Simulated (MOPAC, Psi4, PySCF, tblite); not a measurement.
Intermolecular potential of C2H6Cl2Si ··· H2 (SMILES C[Si](C)(Cl)Cl and [H][H]), singlet. Monomers: optimised at B3LYP-D3(BJ) (def2-TZVP), held rigid. Orientation: lowest of the rigid-body minima from ten starts at GFN2-xTB. R is the distance of the centres of mass, along which the second monomer moves.

- GFN2-xTB (tblite)
- RKS-B3LYP/6-311+G** = restricted B3LYP/6-311+G**, spherical d, no counterpoise correction (PySCF)
- AM1, restricted, heats of formation (MOPAC)
- wB97X-D/def2-TZVP, counterpoise-corrected (Psi4)

Interaction energies in kcal/mol; the last columns give the difference from wB97X-D:

```tsv
R / Å	GFN2-xTB	RKS-B3LYP/6-311+G**	AM1	wB97X-D/def2-TZVP	GFN2-xTB − wB97X-D/def2-TZVP	RKS-B3LYP/6-311+G** − wB97X-D/def2-TZVP	AM1 − wB97X-D/def2-TZVP
3.68	-0.43	1.19	0.36	-0.23	-0.20	1.43	0.60
3.83	-0.66	0.71	0.17	-0.51	-0.15	1.23	0.68
4.06	-0.76	0.32	0.01	-0.65	-0.11	0.97	0.66
4.24	-0.73	0.17	-0.01	-0.63	-0.10	0.80	0.62
4.44	-0.65	0.09	0.01	-0.56	-0.09	0.65	0.56
4.79	-0.49	0.04	0.02	-0.41	-0.07	0.45	0.44
5.05	-0.38	0.02	0.02	-0.32	-0.06	0.34	0.34
5.53	-0.23	0.00	0.01	-0.19	-0.04	0.19	0.20
6.29	-0.10	-0.02	0.00	-0.08	-0.03	0.06	0.08
7.23	-0.04	-0.01	0.00	-0.03	-0.01	0.02	0.03
8.55	-0.02	0.00	0.00	-0.01	-0.01	0.01	0.01
```

GFN2-xTB is furthest from wB97X-D/def2-TZVP at 3.68 (-0.20 kcal/mol, below); its mean absolute difference over the points is 0.08 kcal/mol.

RKS-B3LYP/6-311+G** is furthest from wB97X-D/def2-TZVP at 3.68 (1.43 kcal/mol, above); its mean absolute difference over the points is 0.56 kcal/mol.

AM1 is furthest from wB97X-D/def2-TZVP at 3.83 (0.68 kcal/mol, above); its mean absolute difference over the points is 0.38 kcal/mol.
